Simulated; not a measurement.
Input (wB97M-V/def2-TZVPD):

Input:
```yaml
crystal:
  periodic: [false, false, false]
  atoms:
    - {symbol: In, position_ang: [0.62818922, 0.31002131, 0.21494592]}
    - {symbol: Br, position_ang: [-0.77838622, 1.45236822, -1.56851971]}
    - {symbol: Br, position_ang: [-0.10107869, -1.88639804, 1.26759542]}
basis:
  gaussian:
    orbitals: def2-TZVPD
hamiltonian:
  xc: {name: wB97M-V}
total_charge: -1
```

Output:

```
WARN dft: RAYON_NUM_THREADS=1 ignored (pool sized by the plan → 1); use --threads N
Functional definition: wB97M-V
integrals: 0.17 GiB planned
1376 factors; their error is unknown
integrals: 0.20 GiB planned
278 factors; integrals over basis functions are off by at most 3.3e-5 eV
mean field: 1.44 GiB planned
mean field evaluation 1: about -145262.1290 eV, gradient 1.7e1 eV
mean field evaluation 2: about -145262.3706 eV, gradient 1.1e1 eV
mean field evaluation 4: about -145262.5382 eV, gradient 3.0e-1 eV
mean field evaluation 8: about -145262.9410 eV, gradient 3.1e-1 eV
mean field evaluation 16: about -145262.9411 eV, gradient 7.7e-5 eV
mean field -145262.94107899 eV, -5338.3146218951 hartree, gradient 7.7e-5 eV, S^2 0.000000; 0 other end points of the search recorded, 0 dependent functions left out
reference -145262.94113767 eV, -5338.3146240513 hartree; 46, 46 occupied and 124, 124 virtual orbitals, 1376 factors
Total energy: -145262.94113767 eV, -5338.3146240513 hartree
```
